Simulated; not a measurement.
Coulomb parameter of the 5f shell of the californium ion Cf3+ in the model configuration [Rn] 5f7 7p2, as a second difference U = [E(n + 0.25) + E(n - 0.25) - 2 E(n)] / (0.25)^2 with all orbitals relaxed. "Bare": the charge of the atom changes with n. "Screened": the 7p shell takes up the change at fixed total charge, which measures U(5f,5f) + U(7p,7p) - 2 U(5f,7p). Calculated with a radial shooting solver on a logarithmic mesh with Libxc functionals: scalar-relativistic Kohn-Sham, PBE, spin-unpolarised, spherical densities, finite nucleus; Fermi nuclear charge, rms radius 5.84 fm (estimated from 0.836 A^(1/3) + 0.57 fm).

| case | configuration | E - E(n) (eV) |
|---|---|---|
| start | [Rn] 5f7 7p2 | 0.000 |
| bare +0.25 | [Rn] 5f7.25 7p2 | -11.817 |
| bare -0.25 | [Rn] 5f6.75 7p2 | 12.840 |
| screened +0.25 | [Rn] 5f7.25 7p1.75 | -6.792 |
| screened -0.25 | [Rn] 5f6.75 7p2.25 | 7.204 |

U(bare) = 16.373 eV, U(screened by 7p) = 6.588 eV, against the Slater integral F0(5f,5f) = 23.493 eV with frozen orbitals.

Run times: 5 timed runs behind this needed 0.23 s of wall time each, on one thread (processor not recorded).
